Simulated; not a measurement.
HClGe, SMILES `[Cl][GeH]` (charge 0, multiplicity 3).

Cartesian coordinates (Å):
```xyz
3

Cl     1.7037    -0.2187     0.0000
Ge    -0.2710     0.6269     0.0000
H     -1.4327    -0.4082     0.0000
```
Charge 0, spin multiplicity 3. This triplet is an excited state; the ground state of chlorogermylene is a singlet. A triplet with two electrons in two active orbitals is a single configuration, so both natural occupations are 1 by construction and the CASSCF energy equals the ROHF energy.

Problem. Give the CASSCF energy and the corrected energy for frozen-core SC-NEVPT2@CASSCF(2e,2o)/cc-pVTZ // PBE0-D3(BJ)/def2-TZVP.

Solution. 
| Property | Result |
|---|---|
| CASSCF energy | -2535.4836 Ha |
| corrected energy | -2535.8220 Ha |
